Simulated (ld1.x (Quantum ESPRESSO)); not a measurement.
# Building the PAW potential for Bi (PBE, scalar-relativistic).

ld1.x (Quantum ESPRESSO) 7.5 was run on this input:

```
&input
   title='Bi', zed=83., rel=1, dft='PBE', iswitch=3,
   config='[Xe] 4f14 5d10 6s2 6p1',
   nld=2, rlderiv=2.75, eminld=-4.0, emaxld=5.0, deld=0.02
 /
 &inputp
   pseudotype=3, lpaw=.true., tm=.true., lloc=-1, rcloc=1.85,
   nlcc=.false.,
   which_augfun='PSQ', rmatch_augfun=1.85,
   file_pseudopw='Bi.UPF', file_wfcaegen='ae.wfc', file_wfcncgen='nc.wfc', file_beta='beta', file_chi='chi', file_wfcusgen='us.wfc'
 /
4
6S  1  0   2.00   0.00  1.60  1.75  0.0
6S  1  0   0.00   0.40  1.60  1.75  0.0
6P  2  1   1.00   0.00  2.30  2.55  0.0
6P  2  1   0.00   2.10  2.30  2.55  0.0
 &test
   configts(1)='6s2 6p1'
 /
```

Command:

```bash
ld1.x < Bi.in > Bi.out
```

The program printed (shortened: banner, matrices, multipoles, cross overlaps and the repeated all-electron block are left out):

```
[... start of the log left out ...]
      Computing core charge for PAW:

       r > 1.81 : true rho core
       r < 1.81 : rho core = a sin(br)/r    a=   4.24  b=   1.49

      Integrated core pseudo-charge :   6.64
      Wfc-us  6S rcutus= 1.744  Estimated cut-off energy=    14.20 Ry
      Wfc-us  6S rcutus= 1.744  Estimated cut-off energy=    17.85 Ry
      Wfc-us  6P rcutus= 2.537  Estimated cut-off energy=    11.96 Ry
      Wfc-us  6P rcutus= 2.537  Estimated cut-off energy=    22.33 Ry

     Required augmentation: PSQ   radius:    1.850000

     Q pseudized with Bessel functions
     Expected ecutrho=      82.2863 due to l1=  1   l2=  1

     Estimated PAW energy = -794.403862 Ryd

     ------------------- End of pseudopotential generation -------------------

     Computing logarithmic derivative in   2.75228

       Warning: n=1, l=0 expected 0 nodes, found 1
       Setting wfc to zero for this iteration
       (This warning will only be printed once per wavefunction)

       Zero norm: self consistency problem; state:  1 (l=  0, j=0.0)

 %%%%%%%%%%%%%%%%%%%%%%%%%%%%%%%%%%%%%%%%%%%%%%%%%%%%%%%%%%%%%%%%%%%%%%%%%%%%%%
     Error in routine new_paw_hamiltonian (1):
     negative rho
 %%%%%%%%%%%%%%%%%%%%%%%%%%%%%%%%%%%%%%%%%%%%%%%%%%%%%%%%%%%%%%%%%%%%%%%%%%%%%%

     stopping ...
```

The run stopped because the pseudo-density turned negative during the self-consistent test, most likely because a state had been found with a wrong node count and its wave set to zero before.

The run took about 0.37 s on one core of a shared server CPU.
